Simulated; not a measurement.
Pu IV, 91 electrons, occupied as [Xe] 4f14 5d10 5f5 6s1.75 6p6 6d0.25 (fractional occupations, a model configuration).

Calculated with a radial shooting solver on a logarithmic mesh with Libxc functionals: Dirac Kohn-Sham, LDA (Slater exchange, VWN5 correlation), spin-unpolarised, spherical densities, finite nucleus; open shells fill j = l - 1/2 first; Fermi nuclear charge, rms radius 5.8948 fm.

Energy parts (Ry):
total: -59306.3662
kinetic: 73345.5422
electron-nucleus: -153579.2619
Hartree: 21892.3077
exchange-correlation: -964.9542

Orbitals (lengths in bohr, moments of r in powers of bohr):
orbital,occ.,eigenvalue (Ry),<r>,small-component weight
1s1/2,2,-8952.751,0.01324,1.34e-01
2s1/2,2,-1687.610,0.05473,3.17e-02
2p1/2,2,-1631.049,0.04414,3.19e-02
2p3/2,4,-1318.211,0.05464,2.67e-02
3s1/2,2,-430.4033,0.1426,1.09e-02
3p1/2,2,-404.1237,0.1337,1.09e-02
3p3/2,4,-331.6489,0.1526,9.35e-03
3d3/2,4,-289.4070,0.1314,9.25e-03
3d5/2,6,-274.8625,0.1369,8.88e-03
4s1/2,2,-112.4042,0.3094,3.99e-03
4p1/2,2,-100.3934,0.3071,3.90e-03
4p3/2,4,-81.27256,0.3443,3.31e-03
4d3/2,4,-61.98391,0.3400,3.10e-03
4d5/2,6,-58.48898,0.3510,2.96e-03
4f5/2,6,-33.08576,0.3380,2.62e-03
4f7/2,8,-32.15772,0.3433,2.56e-03
5s1/2,2,-26.71063,0.6398,1.32e-03
5p1/2,2,-21.94116,0.6633,1.22e-03
5p3/2,4,-17.26393,0.7432,1.01e-03
5d3/2,4,-10.23505,0.8266,8.14e-04
5d5/2,6,-9.53812,0.8546,7.68e-04
5f5/2,5,-2.17198,1.276,3.70e-04
5f7/2,0,-2.08786,1.308,3.53e-04
6s1/2,1.75,-5.56709,1.401,3.26e-04
6p1/2,2,-4.15277,1.552,2.64e-04
6p3/2,4,-3.36106,1.773,2.03e-04
6d3/2,0.25,-1.75067,2.399,1.07e-04
6d5/2,0,-1.68172,2.484,9.98e-05
6f5/2,0,-0.66895,4.883,3.15e-05
6f7/2,0,-0.66364,4.935,3.16e-05
7s1/2,0,-1.68188,3.140,7.22e-05
7p1/2,0,-1.32200,3.591,5.74e-05
7p3/2,0,-1.16879,3.987,4.88e-05
7d3/2,0,-0.74103,5.444,2.96e-05
7d5/2,0,-0.72430,5.574,2.85e-05

The highest occupied level is 6d3/2 at -23.819 eV. The configuration is held as typed, so some empty levels lie below it. The density falls to 0.001 e/bohr^3 at r = 3.59 bohr. The electron density at the nucleus is 7.212e+06 e/bohr^3. Summed over all electrons, <r^2> = 51.93 bohr^2, which gives a Langevin (diamagnetic) susceptibility term of -41.1 x 10^-6 cm^3/mol.

The run behind this needed 0.25 s of wall time on one thread (processor not recorded).
